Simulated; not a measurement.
Program: an electronic-structure code.

Input file:

```yaml
crystal:
  periodic: [false, false, false]
  atoms:
    - { symbol: B, position_ang: [0.495471, -1.678374, 1.067618] }
    - { symbol: B, position_ang: [1.477749, -0.333296, 0.881273] }
    - { symbol: "N", position_ang: [1.054058, 0.844271, 0.194702] }
    - { symbol: C, position_ang: [-0.165927, 0.992219, -0.367321] }
    - { symbol: C, position_ang: [-1.276561, 1.092922, -0.895396] }
    - { symbol: Te, position_ang: [-3.192389, 1.354422, -1.525107] }
    - { symbol: H, position_ang: [0.505204, -2.60458, 0.272569] }
    - { symbol: H, position_ang: [-0.22214, -1.830099, 2.043414] }
    - { symbol: H, position_ang: [2.615086, -0.302547, 1.331188] }
    - { symbol: H, position_ang: [1.682412, 1.651156, 0.098099] }
    - { symbol: H, position_ang: [-2.907662, 0.756906, -3.08044] }
basis:
  gaussian: { orbitals: def2-SVP }
hamiltonian:
  xc: pbe
  dispersion: d4
neb:
  order_check: false
  images: 5
  f_tol: 0.05
  max_iterations: 8
  final_atoms:
    - { symbol: B, position_ang: [0.495471, -1.678374, 1.067618] }
    - { symbol: B, position_ang: [1.477749, -0.333296, 0.881273] }
    - { symbol: "N", position_ang: [1.054058, 0.844271, 0.194702] }
    - { symbol: C, position_ang: [-0.165927, 0.992219, -0.367321] }
    - { symbol: C, position_ang: [-1.276561, 1.092922, -0.895396] }
    - { symbol: Te, position_ang: [-3.192389, 1.354422, -1.525107] }
    - { symbol: H, position_ang: [0.505204, -2.60458, 0.272569] }
    - { symbol: H, position_ang: [-0.22214, -1.830099, 2.043414] }
    - { symbol: H, position_ang: [2.615086, -0.302547, 1.331188] }
    - { symbol: H, position_ang: [1.682412, 1.651156, 0.098099] }
    - { symbol: H, position_ang: [-2.907662, 0.756906, -3.08044] }
  initial_path: idpp
```

Launched with:

```bash
$ dft run input.yaml --threads 2 --pin off --max-ram 3072MiB --backend cpu --events-out ev --progress --plain --runs-dir out
```

Problem. What happens when this is run?

Solution. The input was rejected before any iteration.

```
Error: invalid value for `neb.final_atoms`: is identical to crystal.atoms — the two endpoints must differ for a path to exist
```

Run time: the PBE-D4/def2-SVP path search behind this (11 atoms in its input) lasted 0.03 s of wall time on 2 threads of Intel Xeon Platinum 8488C (Sapphire Rapids). The host was shared, so the time is rough. The program was a development build.
